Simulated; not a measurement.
Reactions of CH8AlNSi2 (`C=N[SiH2][AlH][SiH3]`).

Isolated molecules relaxed with PBE0-D4/def2-TZVP; ΔE leaves out vibrations. CCSD(T)/CBS is the MP2 limit (def2-TZVPP, def2-QZVPP) plus CCSD(T) − MP2 in def2-TZVPP, frozen cores. This one scheme is used for every species, atoms too. DFT in def2-TZVPP. No spin–orbit coupling; open shells (•) take unrestricted orbitals. Spin–orbit coupling would lower the free atoms: a little for Al, C, Si. def2 core potentials past Kr. Bonds to Te are less sure, by a few kJ/mol each and by 10 to 20 or more in all where they break to atoms, as the def2 sets lack core-valence functions. Each species was taken in one conformer, which may not be the lowest. Close contacts that the SMILES don't draw, and that count in the energies: H···Al 1.93 Å in `[AlH2][SiH]1CN1[SiH3]`.

```
                                                                     reaction  CCSD(T)/CBS(def2) (kcal/mol)
                 `C=N[SiH2][AlH][SiH3]` + NH₃ → `C=N[SiH2]N` + `[AlH2][SiH3]`                         -12.5
                             `C=N[SiH2][AlH][SiH3]` → `[AlH2][SiH]1CN1[SiH3]`                          -7.5
 `C=N[SiH2][AlH][SiH3]` + `O[SiH2]O` → `C=N[SiH2][SiH2]O` + `[OH][AlH][SiH3]`                          -4.7
              `C=N[SiH2][AlH][SiH3]` + `C#C` → `C#C[SiH2][AlH][SiH3]` + `C=N`                             ?
`C=N[SiH2][AlH][SiH3]` + `CN[SiH3]` → `C=N[SiH2]N[SiH3]` + `[CH3][AlH][SiH3]`                         -36.4
            `C=N[SiH2][AlH][SiH3]` + H₂Te → `C=N[SiH2][TeH]` + `[AlH2][SiH3]`                         -16.6
                        `C=N[SiH2][AlH][SiH3]` → Al• + C• + 8 H• + N• + 2 Si•                         971.0
                `C=N[SiH2][AlH][SiH3]` + HCl → `C=N[SiH2]Cl` + `[AlH2][SiH3]`                             ?
          `C=N[SiH2][AlH][SiH3]` + `BCC#C` → `C#C[SiH2][AlH][SiH3]` + `BCN=C`                           3.5
                 `C=N[SiH2][AlH][SiH3]` + H–F → `C=N[SiH2]F` + `[AlH2][SiH3]`                             ?
```

(1) Fill in the missing values. (An estimate is asked.)

Largest T1 diagnostic: 0.018, for Al•.

Answers

(1) Computed: `C=N[SiH2][AlH][SiH3]` + `C#C` → `C#C[SiH2][AlH][SiH3]` + `C=N`: -5.0 kcal/mol; `C=N[SiH2][AlH][SiH3]` + HCl → `C=N[SiH2]Cl` + `[AlH2][SiH3]`: -25.3 kcal/mol; `C=N[SiH2][AlH][SiH3]` + H–F → `C=N[SiH2]F` + `[AlH2][SiH3]`: -33.6 kcal/mol.

Wall times of runs on species here (2 to 13 atoms): PBE0-D4/def2-TZVPP single point (22 runs), 0.15 to 5.5 s each on 2 to 4 threads; CCSD(T)/def2-QZVPP single point (7 runs), 0.75 to 21 s each on 2 threads, plus one NVIDIA H100 GPU for one of the runs; PBE0-D4/def2-TZVP relaxation (22 runs), 0.65 s to 4 min each on 2 to 4 threads; MP2/def2-QZVPP single point (15 runs), 4.9 to 37 s each on 2 to 4 threads; CCSD(T)/def2-TZVPP single point (22 runs), 0.25 s to 4.3 min each on 2 to 4 threads; PBE0-D4/def2-TZVP vibrational analysis (19 runs), 1.2 s to 3.5 min each on 2 to 4 threads. They ran on various AMD EPYC, Arm Neoverse and Intel Xeon processors (where recorded). Some hosts and some GPUs were shared, so the times are rough. The program was a development build.
